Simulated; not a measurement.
Question: The table gives one normalised radial function P(r) = r R(r) of Bk2+ in [Rn] 5f8 7p1 (r in bohr). All-electron calculation, non-relativistic Kohn-Sham, PBE, spin-polarised, spherical densities, point nucleus; open shells are filled with parallel spins first (spin-orbit coupling, left out, can overturn this in heavy ions); relativity is left out, which matters for an element this heavy. Program: a radial shooting solver on a logarithmic mesh with Libxc functionals.

r         P
0.001162   0.0012
0.001878   0.0029
0.003059   0.0074
0.004943   0.0175
0.007988   0.0393
0.01301    0.0806
0.02103    0.1365
0.03426    0.1615
0.05537    0.0516
0.09019   -0.1844
0.1458    -0.1309
0.2356     0.2863
0.3837    -0.0054
0.6202    -0.4565
1.01       0.3880
1.633      0.8967
2.66       0.4042
4.298      0.0509
6.946      0.0010
11.32      0.0000

Which n and l does it have? It may be an empty orbital.

Answer: n = 6, l = 1: the number of nodes gives n - l - 1 = 4, the rise at small r (about r^(l+1)) gives l, and the extent must fit the shell. The curve is that of 6p down; the table hardly tells the two spins apart. 6p down: eigenvalue -39.436 eV, 4 radial nodes at r = 0.0620, 0.170, 0.382, 0.849 bohr, <r> = 1.74 bohr, 90 % of the charge inside 2.50 bohr.

The run behind this needed 0.26 s (wall time) on one thread (processor not recorded).
